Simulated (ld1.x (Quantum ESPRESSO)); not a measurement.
## PBEsol PAW dataset for I, scalar-relativistic all-electron reference.

ld1.x (Quantum ESPRESSO) 7.5 input, shortened:

```
&input
   title='I', zed=53., rel=1, dft='PBESOL', iswitch=3,
   config='[Kr] 4d10 5s2 5p5'
 /
 &inputp
   pseudotype=3, lpaw=.true., tm=.true., lloc=-1, rcloc=1.10,
   nlcc=.true., new_core_ps=.true., rcore=0.80,
   which_augfun='BESSEL', rmatch_augfun=1.20
 /
6
5S  1  0   2.00   0.00  1.35  1.70  0.0
5S  1  0   0.00   1.70  1.35  1.70  0.0
5P  2  1   5.00   0.00  1.40  1.90  0.0
5P  2  1   0.00   0.35  1.40  1.90  0.0
4D  3  2  10.00   0.00  1.25  1.40  0.0
4D  3  2   0.00   0.65  1.25  1.40  0.0
 &test
   configts(1)='4d10 5s2 5p5'
 /
```

Results:

```
Ghost test                                : ghost states, extra bound levels that the all-electron valence spectrum of the same l lacks: s at -299.5 eV, p at -69.4 eV (d not tested); a true bound ghost makes a file unfit for plane-wave use (spherical-Bessel basis up to 400 Ry, 20 bohr box)
Configuration tests                       : test run stopped at test 4 of 7 (negative rho)
Lowest eigenvalue of the overlap operator : -8.89 (d channel); it is negative, so in a basis up to 400 Ry S is not positive definite and the file is unfit for use
```

Note: ghost states, extra bound levels that the all-electron valence spectrum of the same l lacks: s at -299.5 eV, p at -69.4 eV (d not tested). A true bound ghost makes a file unfit for plane-wave use. Its overlap operator is not positive definite in a basis up to 400 Ry (lowest eigenvalue d -8.89), so the file is unfit for use: the generalised eigenproblem breaks down once the basis is large enough, and its test numbers describe a broken file.

Generation and tests took about 1.8 s on one core of a shared server CPU.
